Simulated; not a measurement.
Values are calculated unless marked as measured or tabulated.
Species: Kr I. Configuration: [Ar] 3d10 4s1.75 4p6 5s0.25 (fractional occupations, a model configuration). Code: a radial shooting solver on a logarithmic mesh with Libxc functionals. Model: Dirac Kohn-Sham, PBEsol, spin-unpolarised, spherical densities, finite nucleus; Fermi nuclear charge, rms radius 4.1884 fm.

Normalised radial functions P(r) = r R(r) (large component), r in bohr:

```
   r/bohr * 3d3/2, o 4p1/2, + 5s1/2 (the largest magnitude, 1.34, reaches the edge; | marks zero, & curves that meet)
 0.006549                             &
 0.007625                             &
 0.008947                             &+
  0.01042                             &+
  0.01213                             &+
  0.01423                             *&
  0.01657                             *&
  0.01929                             *&
  0.02245                             *&
  0.02635                             *&
  0.03067                             *+o
  0.03571                             +*o
   0.0419                             +* o
  0.04878                             +* o
  0.05679                             + * o
  0.06664                             + * o
  0.07758                            +|  * o
  0.09032                            +|    &
   0.1051                            +|    o*
   0.1234                            +|   o   *
   0.1436                            +|  o       *
   0.1672                            +| o          *
   0.1962                             &                *
   0.2285                           o +                   *
    0.266                        o    |+                     *
   0.3121                       o     |+                       *
   0.3634                      o      | +                        *
    0.423                      o      | +                        *
   0.4924                       o     |+                        *
   0.5779                          o  |+                      *
   0.6727                             &                    *
   0.7832                           + |    o           *
   0.9191                          +  |        o   *
     1.07                          +  |        *  o
    1.246                          +  |     *        o
    1.462                          +  |   *           o
    1.702                            +| *             o
    1.981                             +*            o
    2.306                             * +         o
    2.706                             *   +    o
    3.151                             *     +o
    3.668                             *   o  +
    4.304                             *  o    +
    5.011                             *o      +
    5.833                             *o      +
    6.846                             &      +
    7.969                             &      +
    9.278                             &    +
     10.8                             &   +
    12.67                             &  +
    14.76                             & +
    17.18                             &+
    20.16                             &
    23.47                             &
```

3d3/2: eigenvalue -84.197 eV, 0 radial nodes, <r> = 0.554 bohr, 90 % of the charge inside 0.907 bohr. 4p1/2: eigenvalue -11.176 eV, 2 radial nodes at r = 0.191, 0.662 bohr, <r> = 1.88 bohr, 90 % of the charge inside 2.88 bohr. 5s1/2: eigenvalue -1.039 eV, 4 radial nodes at r = 0.0531, 0.216, 0.632, 1.94 bohr, <r> = 6.76 bohr, 90 % of the charge inside 10.6 bohr.

The run behind this took 0.14 s of wall time on one thread (processor not recorded).
